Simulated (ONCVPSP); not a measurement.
# Plane-wave convergence, ONCV potential for nickel

| Quantity | Value |
| --- | --- |
| Element | Ni (Z = 28) |
| Generator | ONCVPSP 4.0.1 |
| Type | optimised norm-conserving Vanderbilt (ONCV) |
| Functional | PBE |
| Relativity | scalar-relativistic |
| Frozen core | [Ne] 3s2 |
| Valence charge | 16 |
| Reference configuration | 3p6 3d8 4s1 4p1 |
| Partial waves | 4s: rc 1.65 bohr, ncon 3, nbas 6, qcut 4.1 1/bohr, 1 projector; 3p+4p: rc 1.60 bohr, ncon 5, nbas 8, qcut 7.7 1/bohr, 2 projectors; 3d: rc 1.50 bohr, ncon 4, nbas 8, qcut 9.7 1/bohr, 3 projectors, debl 2.5 Ha |
| Local potential | polynomial inside 1.10 bohr (lpopt 5, dvloc0 -1 Ha) |
| Core correction | none |

Q: For each optimised wave give the share of its norm inside rc, the residual kinetic energy above qcut (Ha) and the cutoffs (Ha) for errors of 10, 1, 0.1 and 0.01 mHa per electron.

A:

| wave | norm inside rc | residual KE | 10 mHa | 1 mHa | 0.1 mHa | 0.01 mHa |
| --- | --- | --- | --- | --- | --- | --- |
| 4s | 0.134 | 1.5e-04 | 3.5 | 5.5 | 35.1 | 73.9 |
| 3p | 0.981 | 6.1e-04 | 23.7 | 28.7 | 64.6 | 78.5 |
| 4p | 0.035 | 8.2e-05 | 16.2 | 23.5 | 29.4 | 50.8 |
| 3d | 0.841 | 4.8e-05 | 35.1 | 40.8 | 45.7 | 98.7 |
| d projector 2 | 0.106 | 2.0e-04 | 35.8 | 42.7 | 57.4 | 128.2 |
| d projector 3 | 0.126 | 1.2e-03 | 40.5 | 47.8 | 71.6 | 133.8 |

The occupied waves need 41 Ha and 65 Ha for 1 and 0.1 mHa. Note: ghosts flagged at negative energy: s at -106.0 eV; no localised positive-energy state flagged. A true bound ghost makes a file unfit for plane-wave use. 1 of 4 tests not solved or not reliable.

Timing: the ONCVPSP run behind this took 3.4 s on one thread (processor not recorded). The command was `oncvpsp.x < Ni.dat > Ni.out`.
